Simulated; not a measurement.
Relaxation of CH₄FNSi (8 atoms, charge 0, multiplicity 1), to a largest force component of 0.02 eV/Å in at most 50 steps.

Computed with RKS revPBE-D4/cc-pVDZ.

```xyz
8
Properties=species:S:1:pos:R:3
N 1.835 0.159 -0.510
C 0.879 0.062 0.391
F 1.269 0.045 1.650
Si -0.878 -0.096 0.058
H 1.376 0.202 -1.479
H -1.741 1.009 0.681
H -1.191 -0.057 -1.401
H -1.457 -1.382 0.554
```

Task: Where does it end, and by what steps?

Result: The run converged. After 6 steps the energy has fallen by 0.354 eV; H5 moved furthest, 0.14 Å.

```csv
step,energy less start (eV),largest force component (eV/Å),accepted
0,0.0000,3.402,yes
1,-0.2536,1.742,yes
2,-0.3296,0.233,yes
3,-0.3507,0.211,yes
4,-0.3540,0.067,yes
5,-0.3541,0.033,yes
6,-0.3542,0.005,yes
```

```xyz
8
Properties=species:S:1:pos:R:3
N 1.879 0.194 -0.501
C 0.902 0.067 0.303
F 1.201 0.040 1.649
Si -0.997 -0.106 0.042
H 1.516 0.198 -1.471
H -1.694 1.028 0.745
H -1.263 -0.057 -1.441
H -1.452 -1.420 0.619
```

Whether the end is a true minimum wasn't checked by a vibrational analysis.

Run time: 25 s on 1 thread of Intel(R) Xeon(R) Processor @ 2.70GHz (shared host), peak memory 0.15 GiB.
